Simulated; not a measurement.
Reactions of CH$_{7}$BFNSi, SMILES `B[Si](C)(N)F`.

Calculated with an electronic-structure code (gas phase, PBE0-D4/def2-TZVP geometries, no zero-point term in ΔE). CBS: MP2 limit from def2 TZ/QZ plus the TZ coupled-cluster correction, frozen cores. This one scheme is used for every species. For Li outer-core shells are correlated without core-valence functions, which leaves a few kJ/mol of doubt a bond. One conformer a species, not always the lowest. Close contacts that the SMILES don't draw, and that count in the energies: Cl···B 2.33 Å in `B[Si](O)([SiH3])Cl`.

(1) Order these by ΔE at CCSD(T)/CBS, lowest first. (Estimate.)
A. `B[Si](C)(N)F` + `C[NH][AlH][SH]` → `C[N](C)[AlH][SH]` + `B[SiH](N)F`
B. `B[Si](C)(N)F` + H₂O → `C[Si](N)(O)F` + BH₃
C. `B[Si](C)(N)F` + `[Li][OH]` → `[Li][O]C` + `B[SiH](N)F`
D. `B[Si](C)(N)F` + `CO[Si](O)([SiH3])Cl` → `CO[Si](C)(N)F` + `B[Si](O)([SiH3])Cl`

Largest T1 diagnostic: 0.013, for `B[Si](O)([SiH3])Cl`.

## Answers

(1) B (-33.3 kcal/mol), D (+0.8 kcal/mol), A (+18.7 kcal/mol), C (+25.6 kcal/mol).

Wall-clock times of runs on species here: PBE0-D4/def2-TZVP relaxation (12 runs), 0.8 to 73 s each. They ran on 2 to 4 threads of various AMD EPYC, Arm Neoverse and Intel Xeon processors (where recorded), plus one NVIDIA H100 GPU for 3 of the runs. Some shared hosts and GPUs; development build.
